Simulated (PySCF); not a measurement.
**Functional dependence of a UV spectrum**

Compound: butyl vinyl ether, C6H12O.
SMILES: `C=COCCCC`

Linear-response calculations in the def2-SVPD basis (PySCF; singlets by full response, triplets Tamm–Dancoff, core orbitals frozen in the response; HF means time-dependent Hartree–Fock). 'Strongest' is the level of largest summed f among the singlets computed (10 roots, of which the last may lack a degenerate partner); it can jump between rows when another state enters that window. S1 is the lowest singlet of each run and needn't be the same state throughout; f(S1) is that of one state. One conformer (not necessarily the lowest) at the PBE0-D3(BJ)/def2-SVP geometry, without solvent, vibrations or thermal averaging.

```tsv
functional	kind	S1 (eV)	f(S1)	strongest (eV)	T1 (eV)	HOMO (eV)	gap (eV)	ionisation energy, ΔSCF (eV)
LDA	LDA	5.61	0.009	6.77	4.66	-5.67	5.27	9.00
PBE	GGA	5.52	0.008	6.81	4.47	-5.48	5.32	8.75
B3LYP	global hybrid, 20% exact exchange	6.15	0.034	7.02	4.44	-6.47	6.91	8.87
PBE0	global hybrid, 25% exact exchange	6.42	0.042	7.12	4.39	-6.68	7.42	8.82
BHandHLYP	global hybrid, 50% exact exchange	6.73	0.055	7.27	4.33	-7.76	8.98	8.76
CAM-B3LYP	range-separated hybrid	6.58	0.052	7.11	4.38	-8.03	9.41	8.93
wB97X-D	range-separated hybrid	6.80	0.066	7.15	4.53	-8.55	10.95	8.88
LC-wPBE	range-separated hybrid	7.18	0.057	7.21	4.25	-9.36	11.84	8.95
HF	Hartree–Fock	7.20	0.069	7.49	3.93	-9.36	12.10	not settled
```

S1 runs from 5.52 eV (PBE) to 7.20 eV (HF), a spread of 1.68 eV, while the orbital gap spreads over 6.8 eV. Along PBE (0%), B3LYP (20%), PBE0 (25%), BHandHLYP (50%), HF (100%) S1 rises with the share of exact exchange. −ε(HOMO) comes closest to its own ΔSCF ionisation energy with wB97X-D (-0.33 eV) and misses most with LDA (-3.32 eV). 'Not settled' means that the ion's SCF failed to converge or may have ended in another state than the lowest.

Timing: 9 timed runs behind this (inputs of 19 atoms) took 51 s to 2.8 min of wall time each (median 1.9 min), on one thread (processor not recorded). For example: TDDFT HF/def2-SVPD, 51 s; TDDFT LDA/def2-SVPD, 99 s; TDDFT wB97X-D/def2-SVPD, 1.7 min; TDDFT PBE0/def2-SVPD, 2.3 min; TDDFT BHandHLYP/def2-SVPD, 2.4 min; TDDFT CAM-B3LYP/def2-SVPD, 2.8 min. Each time covers all that its run computed.
